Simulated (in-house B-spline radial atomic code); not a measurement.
Orbital energies and mean radii along the 26-electron series, configuration [Ar] 3d8. The effective charge is n√(-2ε), a non-relativistic measure. Computed with a B-spline radial code for spherical atoms: non-relativistic Hartree-Fock, average of the configuration, point nuclei.

For ions that NIST doesn't list, the configuration is carried over from the isoelectronic series.

This level leaves out relativity, spin-orbit splitting included, which matters for heavy ions.

```csv
ion,Z,energy of 3p (Eh),mean radius of 3p (bohr),energy of 1s (Eh),mean radius of 1s (bohr),effective charge of 3p
Cm70+,96,-335.59,0.14877,-4238.98,0.015744,77.721
Bk71+,97,-344.31,0.14702,-4331.33,0.015581,78.725
Cf72+,98,-353.14,0.1453,-4424.67,0.015421,79.728
Es73+,99,-362.09,0.14363,-4519.02,0.015264,80.732
Fm74+,100,-371.14,0.142,-4614.37,0.01511,81.735
Md75+,101,-380.31,0.1404,-4710.72,0.014959,82.738
No76+,102,-389.59,0.13884,-4808.07,0.014812,83.742
Lr77+,103,-398.98,0.13731,-4906.42,0.014667,84.745
Rf78+,104,-408.48,0.13582,-5005.77,0.014525,85.748
Db79+,105,-418.1,0.13436,-5106.12,0.014386,86.751
Sg80+,106,-427.82,0.13293,-5207.47,0.014249,87.754
Bh81+,107,-437.65,0.13153,-5309.82,0.014115,88.757
Hs82+,108,-447.6,0.13016,-5413.16,0.013984,89.76
Mt83+,109,-457.66,0.12881,-5517.51,0.013854,90.762
Ds84+,110,-467.82,0.1275,-5622.86,0.013728,91.765
Rg85+,111,-478.1,0.12621,-5729.21,0.013603,92.768
Cn86+,112,-488.49,0.12495,-5836.56,0.013481,93.77
Fl88+,114,-509.61,0.12249,-6054.26,0.013243,95.776
Mc89+,115,-520.33,0.1213,-6164.61,0.013127,96.778
Lv90+,116,-531.17,0.12014,-6275.96,0.013013,97.78
Ts91+,117,-542.11,0.11899,-6388.31,0.012902,98.783
Og92+,118,-553.17,0.11787,-6501.66,0.012792,99.785
```

(1) How does the screening of 3p change?

Results:

(1) Z less the effective charge goes from 18.28 at Z = 96 to 18.21 at Z = 118.

Cost: 22 timed runs behind this took 0.03 to 0.06 s of wall time each (median 0.05 s), on one thread (processor not recorded).
